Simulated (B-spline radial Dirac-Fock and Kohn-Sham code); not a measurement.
# Subshell cross sections of Cf, photon energy 400 eV

System: atomic californium in the configuration [Rn] 5f8 6d2 7s2 (not the ground configuration).

Input of the calculation (task.json; shells as n, l, electrons):

```json
{"items": [{
  "Z": 98,
  "q": 0,
  "cfg": [[1, 0, 2], [2, 0, 2], [2, 1, 6], [3, 0, 2], [3, 1, 6], [3, 2, 10], [4, 0, 2], [4, 1, 6], [4, 2, 10], [4, 3, 14], [5, 0, 2], [5, 1, 6], [5, 2, 10], [5, 3, 8], [6, 0, 2], [6, 1, 6], [6, 2, 2], [7, 0, 2]],
  "A": 251,
  "rrms": 5.8435,
  "do": ["binding", "quiet", "photo", "scan"],
  "hv": [80, 82.2, 100, 200, 400, 591.0, 824.0, 1190.0, 3750.0, 8047.8, 15000.0, 20400.0, 30000, 80000, 111000.0, 150000]
}]}
```

Run with: `python xray_run.py task.json out`

Level of theory: Dirac-Hartree-Slater photoionisation with all multipoles and Dirac-Fock thresholds; an atomic code on a B-spline grid. The asymmetry parameter β is from the dipole term alone. Kinetic energies are from the vacuum level. Open shells are spread statistically over j, without multiplet splitting.

```
  subshell  electrons  binding (eV)  kinetic (eV)  σ (kb)      β
O2 (5p1/2)          2         359.0         41.03    78.5   1.35
O3 (5p3/2)          4         275.5         124.5     199  -0.50
O4 (5d3/2)          4         156.3         243.7    89.7  -0.86
O5 (5d5/2)          6         143.7         256.3     163  -0.53
O6 (5f5/2)       3.43         17.00         383.0     112  -0.02
O7 (5f7/2)       4.57         15.17         384.8     156   0.07
   P1 (6s)          2         71.94         328.1    16.2   0.75
P2 (6p1/2)          2         45.60         354.4    11.8   0.02
P3 (6p3/2)          4         30.95         369.0    39.5   0.18
P4 (6d3/2)        0.8          5.42         394.6    1.89  -0.55
P5 (6d5/2)        1.2          4.93         395.1    2.99  -0.01
   Q1 (7s)          2          6.23         393.8    1.77   0.89
```

Branching ratios of the spin-orbit partners (statistical value in brackets): 5p 2.53 (2.00), 5d 1.82 (1.50), 5f 1.39 (1.33), 6p 3.37 (2.00), 6d 1.58 (1.50).
